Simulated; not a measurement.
The gradient vanishes at this geometry of Al2(mu-OH)2(OH)4 (point group C2h).

```xyz
14

Al    -0.1349     1.1421    -0.8458
Al     0.1350    -1.1420     0.8457
O     -1.1141     0.1436     0.3716
H     -2.0203     0.2583     0.6712
O      0.2730     2.6820    -0.2187
H      0.1971     3.4771    -0.7532
O     -0.6814     1.1007    -2.4671
H     -0.9434     0.3146    -2.9527
O      1.1143    -0.1435    -0.3715
H      2.0205    -0.2581    -0.6710
O      0.6814    -1.1008     2.4672
H      0.9432    -0.3148     2.9530
O     -0.2731    -2.6818     0.2185
H     -0.1975    -3.4771     0.7529
```
Charge 0, spin multiplicity 1.

Is this stationary point a minimum or a saddle point for B3LYP (VWN5)/def2-SVP, restricted? Give the evidence from the Hessian.

First-order saddle, 131i cm⁻¹. Vibrational wavenumbers (cm⁻¹): 131i, 45, 82, 163, 183, 204, 209, 237, 257, 262, 269, 278 (the lowest ones). The lowest imaginary mode moves mainly H10, H4. Stepping along it and relaxing lowers the energy by 0.007 eV: the bonds are kept (that point against this one: another conformation, H–O–Al–O torsions 6/36/38° against 0/45°), and the point group is then Ci (minimum).
